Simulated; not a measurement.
Ag39+, configuration 1s1.5 2s2 2p4.5 (fractional occupations, a model configuration).

All-electron calculation, scalar-relativistic Kohn-Sham, PBE, spin-polarised, spherical densities, finite nucleus; open shells are filled with parallel spins first (spin-orbit coupling, left out, can overturn this in heavy ions); Fermi nuclear charge, rms radius 4.5454 fm. Program: a radial shooting solver on a logarithmic mesh with Libxc functionals.

Energy parts (eV):
total: -89724.521
kinetic: 93980.714
electron-nucleus: -190254.513
Hartree: 8183.295
exchange-correlation: -1634.016

Orbitals (lengths in bohr, moments of r in powers of bohr; r(max) is where P^2 peaks; r(90%) holds 90 % of the orbital's charge):
orbital	occ.	eigenvalue (eV)	r(max)	<r>	r(90%)
1s up	1	-28433.20	0.02009	0.03093	0.0555
1s down	0.5	-28339.05	0.02010	0.03096	0.0555
2s up	1	-6295.202	0.1111	0.1296	0.199
2s down	1	-6267.432	0.1113	0.1299	0.200
2p up	3	-5977.574	0.08803	0.1119	0.181
2p down	1.5	-5945.191	0.08830	0.1123	0.181

The highest occupied level is 2p down at -5945.2 eV. The spin density at the nucleus is 33279 e/bohr^3 (1s 33235, 2s 44). The density falls to 0.001 e/bohr^3 at r = 0.48 bohr. The electron density at the nucleus is 1.154e+05 e/bohr^3 (large components only). Spin moment in Bohr magnetons: 2.

Time and hardware: the calculation behind this took 0.16 s (wall time) on one thread (processor not recorded).
